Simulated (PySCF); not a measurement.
A species of formula C4H7F3N2Si has this rotational fingerprint, computed with PBE0/pcSseg-1 in PySCF (dipole) on a GFN2-xTB geometry, gas phase:

```
Rotational constants : A = 2308, B = 647.0, C = 577.6 MHz
Dipole components    : |μa| = 3.60 D, |μb| = 0.26 D, |μc| = 0.14 D
Inertial defect      : -125.07 u·Å²
κ                    : -0.92
```

**Question.** Which structure is it? (One computed conformer of each.)
A. `[N:1]#[C:2][SiH2:3][CH2:4][NH:5][CH2:6][C:7]([F:8])([F:9])[F:10]` with C2–Si3–C4–N5 178°, Si3–C4–N5–C6 -168°, C4–N5–C6–C7 -67°
B. `[CH:1]#[C:2][CH2:3][NH:4][Si@H:5]([NH2:6])[C:7]([F:8])([F:9])[F:10]` with C2–C3–N4–Si5 14°, C3–N4–Si5–N6 -72°, N4–Si5–N6–H 61° and -154°
C. `C(F)(F)(C1CCN(N=1)[SiH3])F`

**Answer.** B. It is C#CCN[Si@H](N)C(F)(F)F, a near-prolate asymmetric top, point group C1. The candidates at the same level (rigid rotor, commonest isotopes):

```
                  SMILES  A (MHz)  B (MHz)  C (MHz)  μa (D)  μb (D)  μc (D)  Δ (u·Å²)  point group                        rotor
  C#CCN[Si@H](N)C(F)(F)F     2308    647.0    577.6    3.60    0.26    0.14   -125.07           C1  near-prolate asymmetric top
    N#C[SiH2]CNCC(F)(F)F     2706    418.8    394.1    2.07    3.28    0.30   -110.90           C1  near-prolate asymmetric top
FC(F)(F)C1=NN([SiH3])CC1     2475    613.9    544.8    3.41    2.51    0.01    -99.69      near Cs  near-prolate asymmetric top
```

`FC(F)(F)C1=NN([SiH3])CC1` has A 7 % too high; `N#C[SiH2]CNCC(F)(F)F` has B 35 % too low. No structure here is proved a minimum.

Cost: 3 timed runs behind this (PBE0/pcSseg-1 NMR shielding; inputs of 17 atoms) took 42 to 73 s of wall time each, on one thread of Arm Neoverse N1 or Arm Neoverse V1 (where recorded). Some hosts were shared, so the times are rough.
